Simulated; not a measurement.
Reactions of CH4BrGaO2 (`C[O][Ga]([OH])[Br]`).

Gas-phase electronic energies from the program, PBE0-D4/def2-TZVP geometries. CCSD(T)/CBS adds triple-zeta CCSD(T) − MP2 to the extrapolated MP2 energy (def2 sets, frozen cores). This one scheme is used for every species, atoms too. Functionals use def2-TZVPP. Open shells (•) are unrestricted, without spin–orbit coupling. Spin–orbit coupling would lower the free atoms: clearly for Br. Bonds to Br, Ga are less sure, by a few kJ/mol each and by 10 to 20 or more in all where they break to atoms, as the def2 sets lack core-valence functions. Scalar relativity is left out up to krypton. Each species was taken in one conformer, which may not be the lowest.

```json
{"reaction": "`C[O][Ga]([OH])[Br]` + `C=C(O)[SiH3]` → `C=C([SiH3])OC` + `[OH][Ga]([OH])[Br]`", "r2SCAN-D4 (kJ/mol)": "-28", "PBE-D4 (kJ/mol)": "-25", "ωB97X-V (kJ/mol)": "-27", "CCSD(T)/CBS(def2) (kJ/mol)": "-28"}
{"reaction": "`C[O][Ga]([OH])[Br]` → `[CH2]` (triplet) + `[OH][Ga]([OH])[Br]`", "r2SCAN-D4 (kJ/mol)": "355", "PBE-D4 (kJ/mol)": "385", "ωB97X-V (kJ/mol)": "390", "CCSD(T)/CBS(def2) (kJ/mol)": "375"}
{"reaction": "`C[O][Ga]([OH])[Br]` + `O[SiH3]` → `[OH][Ga]([Br])[O][SiH3]` + CH₃OH", "r2SCAN-D4 (kJ/mol)": "-14", "PBE-D4 (kJ/mol)": "-12", "ωB97X-V (kJ/mol)": "-16", "CCSD(T)/CBS(def2) (kJ/mol)": "-17"}
{"reaction": "`C[O][Ga]([OH])[Br]` + `O[SiH3]` → `C[O][Ga]([Br])[O][SiH3]` + H₂O", "r2SCAN-D4 (kJ/mol)": "-10", "PBE-D4 (kJ/mol)": "-9", "ωB97X-V (kJ/mol)": "-12", "CCSD(T)/CBS(def2) (kJ/mol)": "-17"}
{"reaction": "`C[O][Ga]([OH])[Br]` → `[OH][Ga][Br]`• + `C[O]`•", "r2SCAN-D4 (kJ/mol)": "353", "PBE-D4 (kJ/mol)": "353", "ωB97X-V (kJ/mol)": "380", "CCSD(T)/CBS(def2) (kJ/mol)": "404"}
{"reaction": "`C[O][Ga]([OH])[Br]` → `C[O][Ga][Br]`• + `[OH]`•", "r2SCAN-D4 (kJ/mol)": "420", "PBE-D4 (kJ/mol)": "426", "ωB97X-V (kJ/mol)": "442", "CCSD(T)/CBS(def2) (kJ/mol)": "458"}
{"reaction": "`C[O][Ga]([OH])[Br]` + H₂ → `C[O][GaH][OH]` + HBr", "r2SCAN-D4 (kJ/mol)": "105", "PBE-D4 (kJ/mol)": "99", "ωB97X-V (kJ/mol)": "100", "CCSD(T)/CBS(def2) (kJ/mol)": "104"}
{"reaction": "`C[O][Ga]([OH])[Br]` → Br• + `C[O][Ga][OH]`•", "r2SCAN-D4 (kJ/mol)": "388", "PBE-D4 (kJ/mol)": "383", "ωB97X-V (kJ/mol)": "397", "CCSD(T)/CBS(def2) (kJ/mol)": "412"}
{"reaction": "`C[O][Ga]([OH])[Br]` + H–F → `[OH][Ga]([F])[Br]` + CH₃OH", "r2SCAN-D4 (kJ/mol)": "-28", "PBE-D4 (kJ/mol)": "-25", "ωB97X-V (kJ/mol)": "-29", "CCSD(T)/CBS(def2) (kJ/mol)": "-17"}
{"reaction": "`C[O][Ga]([OH])[Br]` + CH₃OH → `C[O][Ga]([OH])[O]C` + HBr", "r2SCAN-D4 (kJ/mol)": "80", "PBE-D4 (kJ/mol)": "80", "ωB97X-V (kJ/mol)": "77", "CCSD(T)/CBS(def2) (kJ/mol)": "77"}
```

Largest T1 diagnostic: 0.019, for `C[O]`•.

Wall times of runs on species here (2 to 13 atoms): PBE-D4/def2-TZVPP single point (21 runs), 0.1 to 7 s each on 2 to 4 threads, plus one NVIDIA H100 GPU for 2 of the runs; r2SCAN-D4/def2-TZVPP single point (21 runs), 0.2 to 11 s each on 2 to 4 threads, plus one NVIDIA H100 GPU for 2 of the runs; wB97X-V/def2-TZVPP single point (21 runs), 0.15 to 21 s each on 2 to 4 threads, plus one NVIDIA H100 GPU for 2 of the runs; PBE0-D4/def2-TZVP vibrational analysis (17 runs), 0.15 s to 9.2 min each on 2 to 4 threads, plus one NVIDIA H100 GPU for 3 of the runs. They ran on various AMD EPYC and Arm Neoverse processors (where recorded). Some hosts and some GPUs were shared with other jobs. The program was a development build.
